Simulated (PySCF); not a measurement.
A PySCF script (with the pyscf-properties extension) for the NMR shieldings of `Bc1ccc(C)cc1`, C7H9B, on a GFN2-xTB geometry:

```python
import basis_set_exchange as bse
import numpy as np
from pyscf import gto, dft
from pyscf.prop import nmr

atoms = """
B    -3.122743    0.012511   -0.148409
C    -1.582841    0.006883   -0.078652
C    -0.825978    1.156215   -0.350721
C     0.552393    1.151114   -0.290304
C     1.245251   -0.006983    0.047241
C     2.739641   -0.009154    0.133838
C     0.513851   -1.157752    0.323134
C    -0.864361   -1.149086    0.260949
H    -3.724875   -0.964162    0.082107
H    -3.695518    0.993136   -0.430562
H    -1.339873    2.069143   -0.616352
H     1.106129    2.054334   -0.507704
H     3.170178    0.721867   -0.546889
H     3.051947    0.249670    1.146534
H     3.141686   -0.992504   -0.099808
H     1.037340   -2.066363    0.587546
H    -1.409227   -2.056838    0.478142
"""
names = dict.fromkeys(["B", "C", "H"], "pcSseg-1")
basis = {el: gto.basis.parse(bse.get_basis(n, elements=[el], fmt="nwchem")) for el, n in names.items()}
mol = gto.M(atom=atoms, basis=basis, charge=0, verbose=0)
mf = dft.RKS(mol, xc="PBE0")
mf.grids.level = 2
mf.grids.alignment = dft.numint.BLKSIZE   # the property module wants whole blocks of grid points
mf.conv_tol = 1e-9
mf.kernel()

calc = nmr.RKS(mf)   # GIAO
C = mf.mo_coeff
Co = C[:, mf.mo_occ > 0]
resp = mf.gen_response(singlet=True, hermi=2)
def vind(x):   # induced exchange potential for any number of trial vectors
    d = np.einsum("pi,xij,qj->xpq", C, 2 * x.reshape(-1, C.shape[1], Co.shape[1]), Co, optimize=True)
    return np.einsum("xpq,pi,qj->xij", resp(d - d.transpose(0, 2, 1)), C, Co, optimize=True).ravel()
mo1, _ = nmr.rhf.solve_mo1(calc, with_cphf=vind)
sigma = calc.kernel(mo1)
for i, s in enumerate(sigma):   # ppm
    print("%2d %-2s %9.2f" % (i, mol.atom_pure_symbol(i), np.trace(s) / 3))
```

Problem. What does it print?

Solution. 
```
 0 B      26.46
 1 C      40.70
 2 C      36.60
 3 C      53.42
 4 C      34.61
 5 C     162.01
 6 C      53.43
 7 C      36.53
 8 H      24.41
 9 H      24.41
10 H      23.45
11 H      24.10
12 H      29.25
13 H      28.85
14 H      29.24
15 H      24.10
16 H      23.45
```

These numbers come from an equivalent density-fitted implementation of the same equations, which agrees with the script to about 0.01 ppm for H and up to a few tenths of a ppm for heavy atoms, so last digits may differ.

Size and cost of the density-fitted run: 181 basis functions, 57 s wall time on 1 thread of an AMD EPYC, shared host; peak memory 0.82 GiB.
